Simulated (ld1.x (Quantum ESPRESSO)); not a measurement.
## Configuration tests for Bk (Z = 97) (TM)

| Item | Value |
| --- | --- |
| Element | Bk |
| Generator | ld1.x (Quantum ESPRESSO) 7.5 |
| Type | norm-conserving Troullier–Martins (Kleinman–Bylander form) |
| Functional | BLYP |
| Relativity | scalar-relativistic |
| Frozen core | [Xe] 4f14 5d10 |
| Valence charge | 19 |
| Reference configuration | 5f9 6s2 6p6 6d0 7s1 7p0 (charge +1) |
| Partial waves | 6p (bound): rc 2.40 bohr; 6d (bound, empty): rc 3.65 bohr; 5f (bound): rc 1.10 bohr; 6s (bound): rc 1.58 bohr |
| Local potential | the s channel |
| Core correction | Bessel-smoothed model core inside 0.95 bohr |

Occupied shells without a wave of their own: 7s. They enter only through the test configuration that unscreens the potential, and ld1.x also counts them in the model core charge.

Energies are relative to the spin-unpolarised reference configuration 5f9 6s2 6p6 6d0 7s1 7p0; without spin polarisation the order of configurations can differ from experiment.

ld1.x takes every shell without a wave as core, so the model core holds the 7s electrons as well and exchange and correlation see them twice. This cancels in the reference configuration, but the file is broken for other ones, and its errors say nothing about a proper core correction.

```csv
valence configuration,charge,ΔE all-electron (eV),error AE − PS (meV)
5f9 6s2 6p6 6d0 7s2 7p0,0,-6.511,+59
5f9 6s2 6p6 6d0 7s0 7p0,+2,12.311,-272
5f8 6s2 6p6 6d0 7s0 7p0,+3,36.726,-381
5f8 6s2 6p6 6d0 7s2 7p0,+1,2.566,+271
5f9 6s1 6p6 6d0 7s2 7p0,+1,53.206,+132
5f9 6s2 6p5 6d0 7s2 7p0,+1,21.847,+120
5f9 6s2 6p6 6d0 7s0 7p2,0,0.369,-195
```

Cost: the run behind this took 2.7 s (wall time) on one thread (processor not recorded).
